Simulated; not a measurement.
Reaction (formal exchange of groups at the Si–C bond): `FCCC[SiH3]` + `COB(O)O` → `OB(O)O[SiH3]` + `CCCCF`

Isolated molecules relaxed with PBE0-D4/def2-TZVP; ΔE leaves out vibrations. CBS: MP2 limit from def2 TZ/QZ plus the TZ coupled-cluster correction, frozen cores. One conformer a species, not always the lowest.

`FCCC[SiH3]`:

Z-matrix (Å, degrees):
```
C
C 1 1.508
F 1 1.386 2 110.3
H 1 1.095 2 111.2 3 -119.0
H 1 1.094 2 111.3 3 119.2
C 2 1.525 1 113.3 3 61.9
H 2 1.095 1 108.5 3 -61.0
H 2 1.096 1 107.5 3 -175.7
Si 6 1.876 2 113.6 1 -178.1
H 6 1.095 2 109.7 1 -56.6
H 6 1.096 2 110.2 1 60.1
H 9 1.490 6 110.3 2 -59.8
H 9 1.487 6 110.8 2 180.0
H 9 1.489 6 110.3 2 59.5
```

`COB(O)O`:

```xyz
10

C    -1.141    0.873   -0.558
O    -0.614   -0.418   -0.326
B     0.592   -0.566    0.286
O     1.091   -1.821    0.505
O     1.308    0.528    0.683
H    -1.285    1.416    0.380
H    -0.480    1.460   -1.200
H    -2.105    0.751   -1.052
H     0.497   -2.502    0.182
H     2.136    0.280    1.099
```

`OB(O)O[SiH3]`:

Z-matrix (Å, degrees):
```
Si
O 1 1.653
H 1 1.484 2 110.7
H 1 1.484 2 110.7 3 121.9
H 1 1.482 2 106.3 3 -119.0
B 2 1.365 1 130.1 3 -60.9
O 6 1.366 2 120.9 1 180.0
O 6 1.365 2 119.4 1 -0.0
H 7 0.960 6 112.1 2 0.0
H 8 0.960 6 112.6 2 180.0
```

`CCCCF`:

Z-matrix (Å, degrees):
```
C
C 1 1.518
H 1 1.092 2 111.5
H 1 1.094 2 111.3 3 120.2
H 1 1.094 2 111.1 3 -120.0
C 2 1.520 1 112.7 3 -179.9
H 2 1.094 1 109.9 3 58.3
H 2 1.096 1 109.8 3 -58.2
C 6 1.506 2 113.6 1 -179.1
H 6 1.097 2 110.0 1 60.1
H 6 1.096 2 110.1 1 -56.9
F 9 1.387 6 110.4 2 63.3
H 9 1.095 6 111.3 2 -55.7
H 9 1.094 6 111.5 2 -177.5
```

```tsv
species	MP2/CBS(def2) energy (Eh)
`FCCC[SiH3]`	-508.34957
`COB(O)O`	-291.47601
`OB(O)O[SiH3]`	-542.54647
`CCCCF`	-257.33990
```

Q: Work out ΔE.

A: ΔE = (-542.54647) + (-257.33990) − (-508.34957) − (-291.47601) = -0.06079 Eh = -159.6 kJ/mol. CCSD(T)/CBS gives -153.5 kJ/mol.

Largest T1 diagnostic among the species: 0.012.

From PBE to PBE0 (25 % exact exchange), in def2-TZVPP and without D4, ΔE moves by −6.7 kJ/mol. In def2-TZVPP, CCSD(T) changes the Hartree–Fock value by +12.1 kJ/mol (the triples alone add +2.3 kJ/mol) and MP2 changes it by +6.0 kJ/mol.

Wall times of runs on species here (10 to 14 atoms): PBE0-D4/def2-TZVPP single point (4 runs), 1.5 to 3.4 s each; PBE0-D4/def2-TZVP relaxation (4 runs), 22 to 59 s each; PBE0-D4/def2-TZVP vibrational analysis (3 runs), 72 s to 3.5 min each; CCSD(T)/def2-TZVPP single point (4 runs), 78 s to 5.5 min each. They ran on 4 threads of Arm Neoverse V1 or Arm Neoverse V2. The hosts were shared, and the program was a development build.
